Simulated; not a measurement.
GaMe2Br (C2H6BrGa): single points at one geometry.

```yaml
crystal:
  periodic: [false, false, false]
  atoms:
    - {symbol: Ga, position_ang: [-0.275275, -0.467039, -0.000411]}
    - {symbol: C, position_ang: [1.672262, -0.647329, -0.002280]}
    - {symbol: H, position_ang: [2.086830, -0.230435, 0.930596]}
    - {symbol: H, position_ang: [2.108963, -0.075274, -0.837086]}
    - {symbol: H, position_ang: [1.981056, -1.698501, -0.086757]}
    - {symbol: C, position_ang: [-1.375534, 1.149998, 0.006261]}
    - {symbol: H, position_ang: [-1.238899, 1.695883, -0.942173]}
    - {symbol: H, position_ang: [-1.063254, 1.825441, 0.819163]}
    - {symbol: H, position_ang: [-2.441995, 0.912744, 0.124078]}
    - {symbol: Br, position_ang: [-1.454164, -2.465488, -0.011391]}
basis:
  gaussian: {orbitals: def2-TZVP, initial_orbitals: start.molden}
hamiltonian: {xc: {name: r2SCANh}, dispersion: d4}
scf: {omitted_lower_state_checks: [starts]}
output: {orbitals: {seedname: orbitals}}
```

The file start.molden holds the orbitals of an earlier run on this structure, at another level or in another basis.

```sh
$ dft run in.yaml --threads 4 --pin off --events-out ev --progress --plain --max-ram 3916MiB
```

Shortened log:

```
Functional definition: r2SCANh
1406 factors; their error is unknown
mean field evaluation 1: about -124596.4726 eV, gradient 7.1e0 eV
mean field evaluation 2: about -124596.4953 eV, gradient 3.7e-2 eV
mean field evaluation 4: about -124596.7092 eV, gradient 1.5e-4 eV
mean field -124596.70919976 eV, -4578.8446084085 hartree, gradient 1.2e-5 eV, S^2 0.000000; 0 other end points of the search recorded, 0 dependent functions left out
reference -124596.70921077 eV, -4578.8446088129 hartree; 42, 42 occupied and 152, 152 virtual orbitals, 1406 factors
Total energy: -124596.76318732 eV, -4578.8465924145 hartree
Checks for a lower state left out: starts
```

Hardware: 4 threads of Arm Neoverse V2 on a shared host. Wall time 3.7 s, peak host memory 0.63 GiB.

As the first input, with `gaussian: {orbitals: def2-TZVPD, initial_orbitals: start.molden}`, `hamiltonian: {xc: pbe0, dispersion: d4}` (abridged; 3.5 s):

```
Functional definition: PBE0
mean field -124581.45967473 eV, -4578.2841987001 hartree, gradient 2.3e-5 eV, S^2 0.000000
Total energy: -124581.63469551 eV, -4578.2906305950 hartree
Checks for a lower state left out: starts
```

The first input with `hamiltonian: {xc: {name: wB97X-V}}` (abridged; 6.5 s):

```
Functional definition: wB97X-V
mean field -124587.31322381 eV, -4578.4993126610 hartree, gradient 2.6e-5 eV, S^2 0.000000
Total energy: -124587.31322176 eV, -4578.4993125857 hartree
Checks for a lower state left out: starts
```

The first input with `hamiltonian: {xc: lda}` (abridged; 0.9 s):

```
Functional definition: SPW92
mean field -124398.85962120 eV, -4571.5737705034 hartree, gradient 2.4e-5 eV, S^2 0.000000
Total energy: -124398.85965978 eV, -4571.5737719212 hartree
Checks for a lower state left out: starts
```

As the first input, with `gaussian: {orbitals: def2-SVP, initial_orbitals: start.molden}`, `hamiltonian: {xc: pbe0, dispersion: d4}` (abridged; 1.4 s):

```
Functional definition: PBE0
mean field -124563.84031482 eV, -4577.6366991662 hartree, gradient 1.4e-5 eV, S^2 0.000000
Total energy: -124564.01531750 eV, -4577.6431303961 hartree
Checks for a lower state left out: starts
```

The first input with `hamiltonian: {xc: {name: B2PLYP}}` and without the key `output` (abridged; 3.8 s):

```
Functional definition: B2PLYP
mean field -124568.99761636 eV, -4577.8262265019 hartree, gradient 1.5e-6 eV, S^2 0.000000
20 core orbitals not correlated: weight in the atoms' cores, before any rotation towards them, 1.000 or more for the frozen orbitals, at most 0.000 for the correlated occupied ones
second order -27.82105567 eV of doubles, -0.00000000 eV of singles
Total energy: -124576.50947758 eV, -4578.1022823100 hartree
Checks for a lower state left out: starts
```

First input, but with `hamiltonian: {xc: r2scan, dispersion: d4}` (abridged; 3.2 s):

```
Functional definition: r2SCAN
mean field -124597.07788060 eV, -4578.8581571793 hartree, gradient 1.5e-5 eV, S^2 0.000000
Total energy: -124597.12751302 eV, -4578.8599811373 hartree
Checks for a lower state left out: starts
```

Geometry: r2SCAN-D4/def2-SVP.

Correlated methods freeze 20 core orbitals; core or outer-core shells of Ga, Br are correlated, in sets that lack core-valence functions.
